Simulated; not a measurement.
Input:

Input:
```yaml
crystal:
  periodic: [false, false, false]
  atoms:
    - {symbol: C, position_ang: [1.96912325, -0.03377675, -0.12648979]}
    - {symbol: C, position_ang: [0.81105554, -0.26550758, 0.08309716]}
    - {symbol: C, position_ang: [-0.55304095, -0.56051566, 0.35014958]}
    - {symbol: O, position_ang: [-1.41501233, 0.60208093, -0.31443698]}
    - {symbol: H, position_ang: [3.00127502, 0.16506653, -0.31263349]}
    - {symbol: H, position_ang: [-0.82389562, -0.53569568, 1.40381369]}
    - {symbol: H, position_ang: [-0.94333264, -1.43526246, -0.16407876]}
    - {symbol: H, position_ang: [-0.95157021, 1.46230547, -0.28268748]}
    - {symbol: H, position_ang: [-2.32520489, 0.68573853, 0.03054012]}
basis:
  gaussian:
    orbitals: cc-pVQZ
hamiltonian:
  xc: pbe
total_charge: 1
magnetization: {spin_polarized: false}
correlation: {method: rpa, electrons: outside_noble_gas}
```

Question: What final total energy does it print?

Answer: -192.28133 Eh (RPA@PBE/cc-pVQZ). The basis has 370 functions. The run takes about 30 core-seconds (a rough figure).

It need not be the lowest isomer of its formula.
